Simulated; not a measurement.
Ionisation ladder of osmium, from Os to Os5+. Each ion is in the ground configuration listed by NIST, and IE = E(next ion) - E(this ion). All-electron calculation, scalar-relativistic Kohn-Sham, LDA (Slater exchange, Perdew-Wang correlation), spin-polarised, spherical densities, point nucleus; open shells are filled with parallel spins first (spin-orbit coupling, left out, can overturn this in heavy ions). Program: a radial shooting solver on a logarithmic mesh with Libxc functionals.

Os: configuration [Xe] 4f14 5d6 6s2; IE, Delta-SCF (eV) 8.866; <r> HOMO (bohr) 1.87; IE, NIST (eV) 8.438; kind exp.; error (eV) +0.427
Os+: configuration [Xe] 4f14 5d6 6s1; IE, Delta-SCF (eV) 17.988; <r> HOMO (bohr) 1.77; IE, NIST (eV) 17; kind semi-emp.; error (eV) +0.988
Os2+: configuration [Xe] 4f14 5d6; IE, Delta-SCF (eV) 27.364; <r> HOMO (bohr) 1.71; IE, NIST (eV) 25; kind theory; error (eV) +2.364
Os3+: configuration [Xe] 4f14 5d5; IE, Delta-SCF (eV) 43.046; <r> HOMO (bohr) 1.60; IE, NIST (eV) 41; kind theory; error (eV) +2.046
Os4+: configuration [Xe] 4f14 5d4; IE, Delta-SCF (eV) 56.590; <r> HOMO (bohr) 1.53; IE, NIST (eV) 55; kind theory; error (eV) +1.590
Os5+: configuration [Xe] 4f14 5d3; IE, Delta-SCF (eV) 70.928; <r> HOMO (bohr) 1.48; IE, NIST (eV) 70; kind theory; error (eV) +0.828

Reference values: NIST Atomic Spectra Database (exp. = measured, semi-emp. = semi-empirical, theory = theoretical value adopted there). Errors are taken from the NIST values before rounding. The ionisation energy per charge of the ion left behind rises most, in proportion, at Os3+ ([Xe] 4f14 5d5), from 9.121 to 10.761 eV. Open shells are spherical and high-spin; term and fine-structure splittings are not resolved. Spin-orbit splitting is averaged out at the scalar-relativistic level.

Cost: 7 timed runs behind this took 0.35 to 3.2 s of wall time each (median 0.38 s), on one thread (processor not recorded).
